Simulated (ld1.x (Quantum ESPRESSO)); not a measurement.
## nitrogen: ultrasoft pseudisation with PBE, scalar-relativistic reference atom.

* Element: nitrogen (N)
* Generator: ld1.x (Quantum ESPRESSO) 7.5
* Type: ultrasoft
* Functional: PBE
* Relativity: scalar-relativistic
* Frozen core: [He]
* Valence charge: 5
* Reference configuration: 2s2 2p3
* Partial waves: 2s (bound): rcut 0.60, rcutus 0.85 bohr; 2s channel at 3.15 Ry: rcut 0.60, rcutus 0.85 bohr; 2p (bound): rcut 2.10, rcutus 2.80 bohr; 2p channel at 0.9 Ry: rcut 2.10, rcutus 2.80 bohr; 3d channel at 0.35 Ry: rcut 2.70, rcutus 3.05 bohr
* Local potential: all-electron potential smoothed inside 2.65 bohr (lloc = -1)
* Core correction: none
* Augmentation charge: PSQ, radius 0.60 bohr

All-electron outer shells of the reference configuration (PBE, scalar-relativistic, ld1.x):

```
shell  level (eV)  outermost node (bohr)  outermost maximum (bohr)
   1s     -384.72                      –                      0.15
   2s      -18.58                   0.32                      1.02
   2p       -7.09                      –                      0.98
```

(1) Does this generation succeed?

Results:

(1) No. ld1.x (Quantum ESPRESSO) 7.5 stopped with "compute_chi: n is too large": near the origin the numerical χ = (ε − T − V_loc)φ did not join its small-r series within 0.05 bohr.

Run time: the calculation behind this lasted 0.6 s of wall time on one thread (processor not recorded).
